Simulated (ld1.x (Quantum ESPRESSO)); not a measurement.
# Pseudopotential generation for lead (Pb): RRKJ, PBE, fully relativistic.

The input file (ld1.x (Quantum ESPRESSO) 7.5):

```
&input
   title='Pb', zed=82., rel=2, dft='PBE', iswitch=3,
   config='[Xe] 4f14 5d10 6s2 6p1', rel_dist='average',
   nld=3, rlderiv=2.30, eminld=-3.0, emaxld=5.0, deld=0.02
 /
 &inputp
   pseudotype=2, tm=.false., rho0=0.01, lloc=0,
   nlcc=.false.,
   file_pseudopw='Pb.UPF', file_wfcaegen='ae.wfc', file_wfcncgen='nc.wfc', file_beta='beta', file_chi='chi'
 /
2
6P  2  1   1.00   0.00  2.10  2.10  0.0
6S  1  0   2.00   0.00  1.75  1.75  0.0
 &test
   configts(1)='6s2 6p1'
 /
```

Command:

```bash
ld1.x < Pb.in > Pb.out
```

Resulting log (shortened: banner, matrices, multipoles, cross overlaps and the repeated all-electron block are left out):

```
[... start of the log left out ...]
     s(3D/3D) =  1.000000  <r> =   0.1619  <r2> =    0.0306  r(max) =   0.1328
     s(5S/5S) =  1.000000  <r> =   0.8543  <r2> =    0.8181  r(max) =   0.7932
     s(5P/5P) =  1.000000  <r> =   0.9130  <r2> =    0.9402  r(max) =   0.8235
     s(5P/5P) =  1.000000  <r> =   1.0049  <r2> =    1.1397  r(max) =   0.9101
     s(4D/4D) =  1.000000  <r> =   0.4246  <r2> =    0.2083  r(max) =   0.3842
     s(4D/4D) =  1.000000  <r> =   0.4356  <r2> =    0.2191  r(max) =   0.3939
     s(4F/4F) =  1.000000  <r> =   0.4508  <r2> =    0.2435  r(max) =   0.3476
     s(4F/4F) =  1.000000  <r> =   0.4571  <r2> =    0.2503  r(max) =   0.3520
     s(5D/5D) =  1.000000  <r> =   1.2739  <r2> =    1.8861  r(max) =   1.0574
     s(5D/5D) =  1.000000  <r> =   1.3215  <r2> =    2.0336  r(max) =   1.0841
     s(6S/6S) =  1.000000  <r> =   2.2471  <r2> =    5.7016  r(max) =   1.9509
     s(6P/6P) =  1.000000  <r> =   2.7695  <r2> =    8.7601  r(max) =   2.3240
     s(6P/6P) =  1.000000  <r> =   3.1179  <r2> =   11.0887  r(max) =   2.6007

     ------------------------ End of All-electron run ------------------------

     --------------------- Generating NC pseudopotential ---------------------

      Generating local pot.: lloc=0, matching radius rcloc =   1.7500

     Fully relativistic calculation: |psi|^2

     Wfc 6P LC norm =  0.99993299 SC norm =  0.00006665 missing  0.00000036

     Wfc 6P LC norm =  0.99994789 SC norm =  0.00004554 missing  0.00000657

      Wfc   6P  rcut= 2.103  Estimated cut-off energy=       38.87 Ry
     l=   1 Node at 0.38898315
      This function has    1 nodes for 0 < r <    2.103

 %%%%%%%%%%%%%%%%%%%%%%%%%%%%%%%%%%%%%%%%%%%%%%%%%%%%%%%%%%%%%%%%%%%%%%%%%%%%%%
     Error in routine compute_phi (1):
     phi has nodes before r_c
 %%%%%%%%%%%%%%%%%%%%%%%%%%%%%%%%%%%%%%%%%%%%%%%%%%%%%%%%%%%%%%%%%%%%%%%%%%%%%%

     stopping ...
```

The run stopped because the RRKJ expansion in Bessel functions gave a pseudo-wave with a node inside its radius.

The run took about 0.59 s on one core of a shared server CPU.
